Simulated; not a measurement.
Question: Isoelectronic series with 20 electrons, all held in the configuration [Ar] 4s2, which need not be the ground one along the series. All-electron calculation, scalar-relativistic Kohn-Sham, PBE, spin-polarised, spherical densities, point nucleus. Program: a radial shooting solver on a logarithmic mesh with Libxc functionals. Total energies (hartree) and mean radii <r> (bohr):

| ion | E (hartree) | 4s | 3p | 3s |
|---|---|---|---|---|
| Ca | -680.32517 | 4.020 | 1.271 | 1.156 |
| V3+ | -946.15385 | 2.335 | 0.9533 | 0.9116 |
| Fe6+ | -1258.71521 | 1.735 | 0.7670 | 0.7524 |
| Cu9+ | -1618.29433 | 1.396 | 0.6431 | 0.6406 |
| Br15+ | -2480.33548 | 1.013 | 0.4870 | 0.4933 |
| Sr18+ | -2983.94027 | 0.8925 | 0.4343 | 0.4421 |
| Nb21+ | -3536.83558 | 0.7973 | 0.3918 | 0.4002 |
| Ru24+ | -4139.80337 | 0.7204 | 0.3569 | 0.3653 |
| Ag27+ | -4793.71578 | 0.6567 | 0.3275 | 0.3358 |
| Sn30+ | -5499.54143 | 0.6031 | 0.3025 | 0.3104 |
| I33+ | -6258.35325 | 0.5572 | 0.2809 | 0.2883 |
| Ba36+ | -7071.3378 | 0.5175 | 0.2621 | 0.2689 |
| Pr39+ | -7939.8067 | 0.4828 | 0.2456 | 0.2517 |
| Sm42+ | -8865.2095 | 0.4520 | 0.2309 | 0.2364 |
| Tb45+ | -9849.1496 | 0.4247 | 0.2178 | 0.2226 |
| Er48+ | -10893.4031 | 0.4001 | 0.2060 | 0.2101 |
| Lu51+ | -11999.9411 | 0.3780 | 0.1953 | 0.1987 |
| W54+ | -13170.9564 | 0.3578 | 0.1856 | 0.1883 |
| Ir57+ | -14408.8972 | 0.3394 | 0.1767 | 0.1787 |
| Hg60+ | -15716.5060 | 0.3224 | 0.1686 | 0.1698 |
| Bi63+ | -17096.8703 | 0.3068 | 0.1611 | 0.1616 |
| Rn66+ | -18553.4840 | 0.2923 | 0.1541 | 0.1539 |
| Ac69+ | -20090.3256 | 0.2788 | 0.1477 | 0.1467 |

Estimate the row of Ge12+.

Answer: E (hartree) -2025.32469; 4s 1.173; 3p 0.5541; 3s 0.5575.

Run times: 24 timed runs behind this took 0.13 to 0.15 s of wall time each (median 0.14 s), on one thread (processor not recorded).
